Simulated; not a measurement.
C4H16N4Nb⁻, that is Nb(NHMe)4 with one electron more, relaxed as a singlet with RKS r2SCAN-D4/def2-SVP, starting from the r2SCAN-D4/def2-SVP geometry of the neutral doublet. Force threshold 0.03 eV/Å.

In the def2 sets Nb takes a core potential; there is no spin–orbit coupling. The highest occupied level of the relaxed charge -1 singlet lies above zero (up to 2.10 eV). By energy differences it is unbound by 0.46 eV (each at its own geometry, against the charge 0 doublet, at PBE0-D4/def2-TZVP) and held by the finite basis.

Start:

```
atom   x (Å)   y (Å)   z (Å)
 Nb1   0.000   0.000   0.000
  N2   1.775  -0.440  -0.803
  C3   2.822   0.470  -1.233
  H4   1.935  -1.377  -1.182
  H5   2.876   0.586  -2.335
  H6   2.642   1.473  -0.811
  H7   3.824   0.151  -0.887
  N8  -1.372   0.532  -1.350
  C9  -2.178  -0.322  -2.204
 H10  -1.400   1.501  -1.682
 H11  -1.830  -0.344  -3.256
 H12  -2.146  -1.360  -1.831
 H13  -3.243  -0.018  -2.217
 N14   0.181   1.572   1.218
 C15   1.281   1.906   2.105
 H16  -0.651   2.122   1.454
 H17   1.064   1.698   3.171
 H18   2.172   1.314   1.834
 H19   1.571   2.973   2.031
 N20  -0.584  -1.665   0.935
 C21  -1.925  -2.055   1.333
 H22   0.115  -2.244   1.410
 H23  -2.112  -1.937   2.419
 H24  -2.667  -1.430   0.808
 H25  -2.150  -3.108   1.073
```

| step | energy (eV) | largest force component (eV/Å) | SCF passes |
| --- | --- | --- | --- |
| 1 | -11907.7784 | 0.459 | 22 |
| 2 | -11908.0102 | 0.206 | 25 |
| 3 | -11908.1119 | 0.187 | 20 |
| 4 | -11908.1956 | 0.257 | 22 |
| 5 | -11908.2471 | 0.298 | 22 |
| 6 | -11908.2802 | 0.106 | 22 |
| 7 | -11908.2809 | 0.294 | 22 |
| 8 | -11908.2864 | 0.062 | 22 |
| 9 | -11908.2871 | 0.019 | 23 |

Force components are those of the run's own axes.

End:

```xyz
25

Nb    0.001   -0.001    0.000
N     1.636   -0.755   -0.896
C     2.803   -0.237   -1.558
H     1.483   -1.741   -1.167
H     2.741   -0.257   -2.674
H     2.952    0.817   -1.266
H     3.741   -0.778   -1.288
N    -1.211    0.854   -1.358
C    -2.053    0.410   -2.436
H    -0.983    1.856   -1.476
H    -1.594    0.519   -3.448
H    -2.283   -0.662   -2.303
H    -3.034    0.943   -2.479
N    -0.177    1.599    1.205
C     0.578    2.197    2.274
H    -1.158    1.927    1.239
H     0.193    1.956    3.294
H     1.620    1.834    2.232
H     0.626    3.311    2.213
N    -0.247   -1.699    1.049
C    -1.328   -2.369    1.720
H     0.661   -2.046    1.405
H    -1.341   -2.220    2.827
H    -2.290   -1.985    1.336
H    -1.336   -3.472    1.553
```

By distances, no bond broke or formed. The bond that changes most is Nb1–N14, from 2.00 to 2.01 Å (atoms count from 1).

No frequencies were taken in this run, so the end may be a saddle point.

Hardware: 4 threads of Arm Neoverse V2 on a shared host. Wall time 50 s.
